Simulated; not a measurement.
A geometry optimisation was started from the structure below. GaCl2 (intended: SMILES [Cl][Ga][Cl]), every atom displaced at random, sigma 0.30 A.

```xyz
3

Ga     0.4687    -0.3085     0.6325
Cl     1.1051     0.6311    -1.9124
Cl    -1.5738    -0.3226     1.2799
```
Charge 0, spin multiplicity 2.

Q: Describe the outcome of relaxing it with PBE0/def2-TZVP, unrestricted as run.

A: After 6 energy evaluations the energy has fallen by 25.0 kcal/mol and the intended bonds are there. Against the start: Newly counted as bonds: Ga1–Cl2 (2.79 → 2.16 Å). The end point (C2v): minimum.

Final geometry:
Distances (Å): Ga1–Cl2 2.160, Ga1–Cl3 2.160; angles (°): Cl2–Ga1–Cl3 119.1.

At the end point <S²> = 0.75. Bonds are judged by distance (1.2 times the sum of covalent radii, 1.32 for bridging hydrogen, 1.5 where pieces are held stiffly; atoms across a flat four-ring of two O, N, S or halogen bridges, and doubly bridged s-block atoms, are not joined).

The first relaxation and Hessian took about 90 core-seconds (a rough figure).
